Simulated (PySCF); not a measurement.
C2H9AlO, neutral, multiplicity 1.

```xyz
13

Al    -1.5514    -0.0268     0.0000
H     -1.8850     0.7090     1.3793
H     -1.8850     0.7090    -1.3793
H     -1.6189    -1.6286     0.0000
C      1.1659    -0.0488    -1.2011
O      0.4406     0.2266     0.0000
C      1.1659    -0.0488     1.2011
H      1.4050    -1.1233    -1.2675
H      0.5221     0.2440    -2.0392
H      2.0932     0.5451    -1.2135
H      2.0932     0.5451     1.2135
H      1.4050    -1.1233     1.2675
H      0.5221     0.2440     2.0392
```

Geometry optimised at B3LYP-D3(BJ)/def2-SVP. The structure was generated by enumeration; whether it is a known compound was not checked.

All values below come from PBE/pcSseg-1 (PySCF). Non-relativistic, no solvent.

Q: Give the absolute GIAO shielding of each atom: isotropic value and principal components (ppm). (An estimate is asked for; the answer gives what the named calculation found.)

A: 
```
atom  σ(iso)    σ11    σ22    σ33   span
----  ------  -----  -----  -----  -----
Al1    379.5  337.1  372.0  429.4   92.3
H2      26.9   23.8   26.2   30.7    6.9
H3      26.9   23.8   26.2   30.7    6.9
H4      26.8   23.9   26.1   30.5    6.6
C5     113.8   79.3   82.7  179.4  100.1
O6     319.1  280.4  332.6  344.3   64.0
C7     113.8   79.3   82.7  179.4  100.1
H8      27.8   24.8   25.6   33.1    8.4
H9      26.9   23.0   25.7   32.2    9.2
H10     27.9   24.7   25.4   33.7    9.1
H11     27.9   24.7   25.4   33.7    9.1
H12     27.8   24.8   25.6   33.1    8.4
H13     26.9   23.0   25.7   32.2    9.2
```
